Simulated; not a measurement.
Isomers of C4H4O10V (doublet), relaxed with PBE-D4/def2-SVP; total energies from the program at ωB97X-V/def2-TZVP.

```csv
isomer,description,energy (Eh)
A,cis-V(H2O)2(ox)2 (C4H4O10V),-1851.23315
B,trans-V(H2O)2(ox)2 (C4H4O10V),-1851.22302
```

Single mean-field runs in def2-TZVP are fitted with def2-universal-jkfit.

Q: Work out the relative energies (1 Eh = 2625.5 kJ/mol) and the Boltzmann populations at 298 K from electronic energies alone (R = 8.314 J/mol/K).

A: ΔE: A 0.0, B 26.6 kJ/mol. RT = 2.48 kJ/mol. Factors exp(−ΔE/RT): A 1, B 2.2e-05; sum 1.000. Populations: A 100.0 %, B 0.0 %. Zero-point energy, vibrational entropy and symmetry numbers are left out and can shift these; an error of 4 kJ/mol changes a ratio by a factor of 5.0. Over the other density-functional and correlated levels in def2 sets, the gap between A and B ranges from 21 to 30 kJ/mol.

Time and hardware: of two timed runs behind this (wB97X-V/def2-TZVP single point; inputs of 19 atoms), the shorter took 7 s of wall time and the longer 9 s, on one NVIDIA H100 GPU, with 2 threads of AMD EPYC 7R13. The hosts and some GPUs were shared, and the program was a development build.
